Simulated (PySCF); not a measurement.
## A series of derivatives of [SH][GeH3]

Parent skeleton `[SH:1][GeH3:2]`; one hydrogen on atom 2 is replaced by X. Hydrogens on one atom are averaged.

PySCF 2.14.0 with density-fitted response routines calculation with shielding tensors at PBE0/pcSseg-1 (GIAO) and structure optimised with PBE0-D3(BJ)/def2-SVP; non-relativistic, no solvent, one computed conformer, equivalent nuclei averaged.

Chemical shifts δ = σref − σ; ³³S vs CS2; ⁷³Ge vs GeMe4; TMS for ¹H, all at this level.

Parent (X = H): S1 -281.8, Ge2 -164.9, H(S1) -0.04, H(Ge2) 4.67 ppm. Effects are Δδ = δ(X) − δ(H), positive for deshielding.

Problem. Give Δδ (ppm) for X = NHCH3, CH3, COO-, SSiH3, CONH2, OSiH3, B(OH)2, ethynyl, CH2NH2.

Solution. 
```csv
X,SMILES,S1,Ge2,H(S1),H(Ge2)
NHCH3,C[NH][GeH2][SH],+66.3,+135.2,+0.12,+0.46
CH3,[CH3][GeH2][SH],+33.6,+89.4,-0.03,+0.10
COO-,O=[C]([O-])[GeH2][SH],-3.3,-53.0,+3.45,-0.49
SSiH3,[SiH3][S][GeH2][SH],+84.6,+145.7,+0.61,+0.84
CONH2,N[C](=O)[GeH2][SH],+23.0,+26.3,+0.58,+0.19
OSiH3,[SiH3][O][GeH2][SH],+95.1,+171.5,+1.19,+0.98
B(OH)2,O[B](O)[GeH2][SH],-13.5,-25.8,+0.25,-0.19
ethynyl,C#[C][GeH2][SH],+44.4,+20.4,+0.43,+0.34
CH2NH2,N[CH2][GeH2][SH],-52.7,+85.7,+3.46,+0.09
```

Problem. Which position responds most, and to which substituents?

Solution. Ge2: from -53.0 ppm with COO- to +171.5 ppm with OSiH3.

Time and hardware: 10 timed runs behind this (PBE0/pcSseg-1 NMR shielding; inputs of 6 to 11 atoms) took 4 to 16 s of wall time each (median 12 s), on one thread (processor not recorded).
